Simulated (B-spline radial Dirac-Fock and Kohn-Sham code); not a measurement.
**Elastic scattering of 1.6 keV electrons by the Sg atom**

These are calculated numbers from an atomic code on a B-spline grid; the model is relativistic (Dirac) partial waves in the static field of the Dirac-Fock atom with Furness-McCarthy exchange, without polarisation or absorption potentials.

```
θ (°)  dσ/dΩ (a₀²/sr)  Sherman function
    5            80.1             0.001
   10            15.3             0.000
   15            4.58            -0.009
   20            2.00            -0.022
   25            1.12            -0.017
   30           0.728             0.017
   35           0.525             0.066
   40           0.400             0.100
   45           0.302             0.097
   50           0.214             0.040
   55           0.142            -0.087
   60          0.0965            -0.266
   65          0.0866            -0.312
   70           0.107            -0.156
   75           0.139             0.007
   80           0.161             0.121
   85           0.153             0.212
   90           0.114             0.312
   95          0.0602             0.474
  100          0.0161             0.824
  105         0.00619            -0.866
  110          0.0404            -0.549
  115           0.108            -0.305
  120           0.182            -0.198
  125           0.229            -0.139
  130           0.224            -0.102
  135           0.168            -0.079
  140          0.0846            -0.073
  145          0.0174            -0.188
  150          0.0129            -0.367
  155           0.102            -0.088
  160           0.285            -0.047
  165           0.528            -0.029
  170           0.773            -0.017
  175           0.955            -0.008
```

The total elastic cross section is 9.72 a₀², the first transport cross section 1.96 a₀² and the second, weighted with (3/2) sin²θ, 1.95 a₀². The mean deflection is ⟨1 − cos θ⟩ = 0.202, and 8.3 % of the collisions scatter beyond 90°.

On this grid of angles the cross section has minima near 65°, 105°, 150°, from interference among the few low partial waves with large phase shifts.

Phase shifts modulo π (rad) for κ = −1 to −5: -0.536, 0.193, 1.257, -0.775, 0.568.
